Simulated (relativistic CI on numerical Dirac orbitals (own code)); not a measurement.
Electric-dipole lines of Es LXV

Method of calculation: Dirac-Coulomb-Breit CI, KLI orbitals optimised for each configuration, model QED, unscaled Slater integrals (own radial code, finite nucleus).

Configurations in the expansion (outside the closed core [Ar] 3d10): 4s2 4p5, 4s2 4p4 4d, 4s 4p6, 4s2 4p4 4f, 4s 4p5 4d, 4s 4p5 4f, 4s2 4p3 4d 4f, 4s 4p4 4d2, 4p6 4d, 4p6 4f, 4s 4p4 4f2, 4s2 4p4 5s, 4p5 4d 4f, 4s2 4p3 4f 5s, 4s2 4p4 5p, 4s 4p4 4d 5s, 4p6 5s, 4s2 4p4 5d, 4s 4p5 5s, 4s2 4p4 5f, 4s2 4p4 5g, 4s 4p5 5p, 4p5 4f 5s, 4s 4p5 5d, 4s2 4p4 6s, 4s 4p5 5f, 4s2 4p4 6p, 4s2 4p3 4d2, 4s2 4p2 4d3, 4s2 4p2 4d2 4f, 4s 4p3 4d3, 4s 4p3 4d2 4f, 4s2 4p2 4d2 5s, 4p5 4d2, 4p4 4d3, 4p4 4d2 4f, 4p4 4d2 5s, 4p5 4d 5s, 4p4 4d 4f 5s, 4p4 4d 5s2, 4s2 4p3 5s2, 4s2 4p2 4d 5s2, 4s2 4p2 4f 5s2, 4s 4p3 4d 5s2, 4s 4p3 4f 5s2. Double excitations out of closed p, d and f shells are left out; levels of such configurations are missing from the list, as are those of other unlisted configurations, and high levels can miss mixing partners. These lack a partner that the ground configuration has and come out too high: 4s2 4p4 5p, 4s2 4p4 5d, 4s 4p5 5s, 4s2 4p4 5f, 4s2 4p4 5g.

| λ vac (nm) | Lower | Upper | A (s⁻¹) | gf | Branching (%) |
| --- | --- | --- | --- | --- | --- |
| 1.6705 | 4s2 4p4 4d 4D_5/2 [3] | 4s2 4p3 4d2 4D°_3/2 [151] | 1.54e+13 | 2.58e+00 | 69.0 |
| 1.6715 | 4s2 4p4 4d 2D_3/2 [6] | 4s2 4p3 4d2 2D°_3/2 [167] | 2.26e+13 | 3.78e+00 | 93.6 |
| 1.6732 | 4s2 4p4 4d 2F_7/2 [5] | 4s2 4p3 4d2 2D°_5/2 [152] | 1.69e+13 | 4.26e+00 | 73.4 |
| 1.6773 | 4s2 4p4 4d 4F_9/2 [8] | 4s2 4p3 4d2 4D°_7/2 [221] | 1.75e+13 | 5.92e+00 | 98.7 |
| 1.6780 | 4s2 4p4 4d 2F_7/2 [5] | 4s2 4p3 4d2 2F°_7/2 [150] | 1.73e+13 | 5.85e+00 | 82.8 |
| 1.6830 | 4s2 4p4 4d 2F_7/2 [7] | 4s2 4p3 4d2 4P°_5/2 [216] | 1.72e+13 | 4.38e+00 | 97.5 |
| 1.6831 | 4s2 4p4 4d 4D_5/2 [3] | 4s2 4p3 4d2 2D°_5/2 [145] | 8.11e+12 | 2.07e+00 | 64.9 |
| 1.6875 | 4s2 4p4 4d 4F_9/2 [8] | 4s2 4p3 4d2 2G°_9/2 [215] | 8.22e+12 | 3.51e+00 | 80.7 |
| 1.6913 | 4s2 4p4 4d 2D_5/2 [10] | 4s2 4p3 4d2 2F°_5/2 [232] | 1.59e+13 | 4.09e+00 | 88.8 |
| 1.6919 | 4s2 4p4 4d 2D_5/2 [10] | 4s2 4p3 4d2 2F°_7/2 [231] | 1.34e+13 | 4.61e+00 | 96.9 |
| 1.6927 | 4s2 4p5 2P°_3/2 [1] | 4s2 4p4 4d 2P_1/2 [62] | 2.11e+13 | 1.82e+00 | 100.0 |
| 1.6949 | 4s2 4p4 4d 2F_7/2 [7] | 4s2 4p3 4d2 4F°_7/2 [213] | 1.09e+13 | 3.75e+00 | 92.9 |
| 1.6954 | 4s2 4p4 4d 4F_9/2 [8] | 4s2 4p3 4d2 4G°_11/2 [214] | 1.24e+13 | 6.43e+00 | 100.0 |
| 1.6961 | 4s2 4p4 4d 2F_7/2 [7] | 4s2 4p3 4d2 2G°_9/2 [212] | 9.16e+12 | 3.95e+00 | 76.7 |
| 1.6975 | 4s2 4p5 2P°_3/2 [1] | 4s2 4p4 4d 2P_3/2 [61] | 1.29e+13 | 2.23e+00 | 99.9 |
| 1.7011 | 4s2 4p5 2P°_3/2 [1] | 4s2 4p4 4d 2D_5/2 [59] | 1.32e+13 | 3.43e+00 | 100.0 |
| 3.1142 | 4s2 4p4 4d 2F_7/2 [5] | 4s2 4p4 4f 4G°_9/2 [39] | 3.36e+12 | 4.89e+00 | 99.7 |
| 3.1754 | 4s2 4p4 4d 4D_5/2 [3] | 4s2 4p4 4f 4F°_7/2 [37] | 1.94e+12 | 2.34e+00 | 93.0 |
| 3.3686 | 4s2 4p5 2P°_3/2 [1] | 4s2 4p4 4d 2D_5/2 [12] | 2.51e+12 | 2.56e+00 | 100.0 |
| 3.4600 | 4s2 4p4 4d 2D_5/2 [12] | 4s2 4p3 4d2 2F°_7/2 [58] | 3.16e+12 | 4.53e+00 | 80.6 |

Terms are leading LS components. Brackets give the number of a level in order of energy, since labels repeat. The list gives strong lines, with weight on those to low levels, without lines whose two gauges differ by over a factor of 2.5, among the lowest 400 of 9441 levels, so that lines to higher ones, which can be the strongest, are missing. Levels whose partners in the same complex of configurations lie outside the list can be far off, and so can their lines. Rates are taken at the computed energies, electric ones in the length gauge.

At this charge energies of transitions that change n are usually good to better than 1 %, and those within a shell (Δn = 0) to a few per cent.

LS names give the leading component of a level, which can be under half, so a name can repeat, a term be missing and a line seem to break the LS rules.

The run behind this needed 22 s on one thread of Intel Xeon Platinum 8375C (Ice Lake). The host was shared with other jobs, which can slow a run.
